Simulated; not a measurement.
Intended: C$_{4}$H$_{12}$O$_{3}$Si, charge +1, doublet, at a GFN2-xTB geometry (a state made from the parent by changing its charge; the spin is typed, not shown lowest), the program with SVWN5/STO-3G.

Input for the program:
Input:
```yaml
crystal:
  periodic: [false, false, false]
  atoms:
    - {symbol: C, position: [-2.39991602, -1.32830674, -0.44000439]}
    - {symbol: O, position_ang: [-1.52409009, -0.24200578, -0.31088098]}
    - {symbol: Si, position_ang: [0.00031476, 0.00256984, 0.10166338]}
    - {symbol: C, position_ang: [0.00643910, 0.05257217, 2.07976271]}
    - {symbol: O, position_ang: [0.55784010, 1.42745191, -0.35952729]}
    - {symbol: C, position_ang: [0.05738023, 2.72246189, -0.55000754]}
    - {symbol: O, position_ang: [0.96326375, -1.20982737, -0.29411746]}
    - {symbol: C, position_ang: [2.33807094, -1.43060849, -0.45208757]}
    - {symbol: H, position_ang: [-1.87967634, -2.22492795, -0.77324795]}
    - {symbol: H, position_ang: [-2.90870684, -1.51155829, 0.50923419]}
    - {symbol: H, position_ang: [-3.15192591, -1.04202118, -1.18092187]}
    - {symbol: H, position_ang: [-0.75419757, 0.75563074, 2.39639106]}
    - {symbol: H, position_ang: [0.99003856, 0.37299072, 2.40066313]}
    - {symbol: H, position_ang: [-0.21344157, -0.94574101, 2.43772405]}
    - {symbol: H, position_ang: [-0.97333622, 2.70605935, -0.90069937]}
    - {symbol: H, position_ang: [0.69403392, 3.20049260, -1.30007136]}
    - {symbol: H, position_ang: [0.13672990, 3.29284867, 0.37835967]}
    - {symbol: H, position_ang: [2.84525905, -0.54443509, -0.83035615]}
    - {symbol: H, position_ang: [2.44659535, -2.25070301, -1.16770230]}
    - {symbol: H, position_ang: [2.77626551, -1.74627634, 0.49756628]}
basis:
  gaussian:
    orbitals: STO-3G
hamiltonian:
  xc: {name: SVWN5}
total_charge: 1
magnetization: {spin_polarized: true, initial_magnetization: 1}
```

It wrote (shortened):

```
Error: invalid value for `crystal.atoms`: an atom of a molecule in open space has symbol and position_ang alone
```

Find the mistake and give the fix.

position was typed without its unit. The program stops before any SCF cycle: `Error: invalid value for 'crystal.atoms': an atom of a molecule in open space has symbol and position_ang alone`. Mend: position_ang.
```diff
   atoms:
-    - {symbol: C, position: [-2.39991602, -1.32830674, -0.44000439]}
+    - {symbol: C, position_ang: [-2.39991602, -1.32830674, -0.44000439]}
```
The mended run converges to -661.90571 Eh.
